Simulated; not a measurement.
Values are calculated unless marked as measured or tabulated.
Np III, 91 electrons, occupied as [Xe] 4f14 5d10 5f5 6s1 6p6 6f1 (not the ground configuration).

Level of theory: Dirac Kohn-Sham, BLYP, spin-unpolarised, spherical densities, finite nucleus; open shells fill j = l - 1/2 first; Fermi nuclear charge, rms radius 5.7436 fm (a radial shooting solver on a logarithmic mesh with Libxc functionals).

Energy parts (eV):
part                       energy
total                  -785283.71
kinetic                 965883.45
electron-nucleus      -2028764.31
Hartree                 290901.75
exchange-correlation    -13304.61

Orbitals (lengths in bohr, moments of r in powers of bohr; r(max) is where P^2 peaks; r(90%) holds 90 % of the orbital's charge):
1s1/2: occ. 2; eigenvalue (eV) -118762.2; <r^2> 0.0002542; r(90%) 0.0249; r(max) 0.007972
2s1/2: occ. 2; eigenvalue (eV) -22287.83; <r^2> 0.003737; r(90%) 0.0881; r(max) 0.04778
2p1/2: occ. 2; eigenvalue (eV) -21524.87; <r^2> 0.002565; r(90%) 0.0762; r(max) 0.03397
2p3/2: occ. 4; eigenvalue (eV) -17485.16; <r^2> 0.003728; r(90%) 0.0899; r(max) 0.04303
3s1/2: occ. 2; eigenvalue (eV) -5658.767; <r^2> 0.02417; r(90%) 0.214; r(max) 0.1349
3p1/2: occ. 2; eigenvalue (eV) -5306.100; <r^2> 0.02167; r(90%) 0.206; r(max) 0.1247
3p3/2: occ. 4; eigenvalue (eV) -4372.732; <r^2> 0.02778; r(90%) 0.232; r(max) 0.1427
3d3/2: occ. 4; eigenvalue (eV) -3807.054; <r^2> 0.02081; r(90%) 0.207; r(max) 0.1096
3d5/2: occ. 6; eigenvalue (eV) -3618.723; <r^2> 0.02243; r(90%) 0.214; r(max) 0.1144
4s1/2: occ. 2; eigenvalue (eV) -1463.658; <r^2> 0.1119; r(90%) 0.451; r(max) 0.3001
4p1/2: occ. 2; eigenvalue (eV) -1303.152; <r^2> 0.1113; r(90%) 0.453; r(max) 0.2957
4p3/2: occ. 4; eigenvalue (eV) -1058.484; <r^2> 0.1386; r(90%) 0.505; r(max) 0.3305
4d3/2: occ. 4; eigenvalue (eV) -801.0139; <r^2> 0.1377; r(90%) 0.512; r(max) 0.3181
4d5/2: occ. 6; eigenvalue (eV) -756.1486; <r^2> 0.1463; r(90%) 0.527; r(max) 0.3281
4f5/2: occ. 6; eigenvalue (eV) -417.5373; <r^2> 0.1392; r(90%) 0.534; r(max) 0.2783
4f7/2: occ. 8; eigenvalue (eV) -405.7381; <r^2> 0.1434; r(90%) 0.542; r(max) 0.2827
5s1/2: occ. 2; eigenvalue (eV) -340.0227; <r^2> 0.4783; r(90%) 0.923; r(max) 0.6219
5p1/2: occ. 2; eigenvalue (eV) -277.0294; <r^2> 0.5184; r(90%) 0.967; r(max) 0.6390
5p3/2: occ. 4; eigenvalue (eV) -218.3863; <r^2> 0.6465; r(90%) 1.08; r(max) 0.7112
5d3/2: occ. 4; eigenvalue (eV) -125.7819; <r^2> 0.8178; r(90%) 1.24; r(max) 0.7671
5d5/2: occ. 6; eigenvalue (eV) -117.0873; <r^2> 0.8732; r(90%) 1.28; r(max) 0.7908
5f5/2: occ. 5; eigenvalue (eV) -21.5933; <r^2> 2.260; r(90%) 2.19; r(max) 1.017
5f7/2: occ. 0; eigenvalue (eV) -20.6256; <r^2> 2.388; r(90%) 2.25; r(max) 1.037
6s1/2: occ. 1; eigenvalue (eV) -66.8954; <r^2> 2.312; r(90%) 2.04; r(max) 1.323
6p1/2: occ. 2; eigenvalue (eV) -48.5187; <r^2> 2.872; r(90%) 2.30; r(max) 1.440
6p3/2: occ. 4; eigenvalue (eV) -38.7663; <r^2> 3.728; r(90%) 2.62; r(max) 1.632
6f5/2: occ. 1; eigenvalue (eV) -6.0204; <r^2> 38.70; r(90%) 8.55; r(max) 5.264
6f7/2: occ. 0; eigenvalue (eV) -5.9791; <r^2> 39.40; r(90%) 8.62; r(max) 5.322

The highest occupied level is 6f5/2 at -6.020 eV. The configuration is held as typed, so some empty levels lie below it. The density falls to 0.001 e/bohr^3 at r = 4.18 bohr. Summed over all electrons, <r^2> = 90.92 bohr^2, which gives a Langevin (diamagnetic) susceptibility term of -72 x 10^-6 cm^3/mol. The electron density at the nucleus is 6.756e+06 e/bohr^3.

Run time: the run behind this took 0.28 s on one thread (processor not recorded).
